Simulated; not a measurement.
Start from `C=C=CCF` and change one atom or group to get `C=C=[CH][ZnH]`.

PBE0-D4/def2-TZVP geometries, multiplicity 1. Each molecule was computed in one conformer, which needn't be the lowest.

Scalar relativity is left out up to krypton.

```csv
property,`C=C=CCF`
HOMO energy (PBE/def2-TZVPP) / eV,-6.67
LUMO energy (PBE0/def2-TZVPP) / eV,-0.04
size of the dipole moment (ωB97M-V/def2-TZVPP) / D,1.93
HOMO–LUMO gap (B3LYP/def2-TZVPP) / eV,7.36
"ideal-gas entropy at 298 K and 1 bar (rigid rotor, harmonic PBE0-D4/def2-TZVP) / J/(mol·K)",311
HOMO–LUMO gap (PBE/def2-TZVPP) / eV,5.61
```

Question: What does the change do to each property? (Best estimate.)

Answer: Computed: 
| property | `C=C=[CH][ZnH]` | shift |
| --- | --- | --- |
| HOMO energy (PBE/def2-TZVPP) / eV | -5.80 | 0.87 |
| LUMO energy (PBE0/def2-TZVPP) / eV | -0.76 | -0.72 |
| size of the dipole moment (ωB97M-V/def2-TZVPP) / D | 0.42 | -1.51 |
| HOMO–LUMO gap (B3LYP/def2-TZVPP) / eV | 5.65 | -1.71 |
| ideal-gas entropy at 298 K and 1 bar (rigid rotor, harmonic PBE0-D4/def2-TZVP) / J/(mol·K) | 312 | 1 |
| HOMO–LUMO gap (PBE/def2-TZVPP) / eV | 4.25 | -1.36 |

With PBE0 the HOMO rises by 1.01 eV and the LUMO falls by 0.72 eV, so the gap narrows by about 1.73 eV. PBE moves the HOMO by 0.87 eV and ωB97M-V by 1.11 eV. The zero-point energy changes by -67.2 kJ/mol with -6 modes. Dipoles are sizes alone; their direction can turn.

B3LYP here is the variant with VWN-RPA as its local correlation; programs differ in this.

Positive LUMOs are unbound, so they and the gaps depend on the basis.

Wall-clock times of runs on species here (8 to 10 atoms): PBE0-D4/def2-TZVPP single point (2 runs), 2 to 3.7 s each; B97M-V/def2-TZVPP single point (2 runs), 7 to 9 s each; wB97M-V/def2-TZVPP single point (2 runs), 8 to 12 s each; PBE0-D4/def2-TZVP relaxation (2 runs), 32 to 49 s each; PBE0-D4/def2-TZVP vibrational analysis (2 runs), 1.7 to 2.4 min each. They ran on 2 to 4 threads of AMD EPYC 7B13 (where recorded). Some hosts were shared, so the times are rough. The program was a development build.
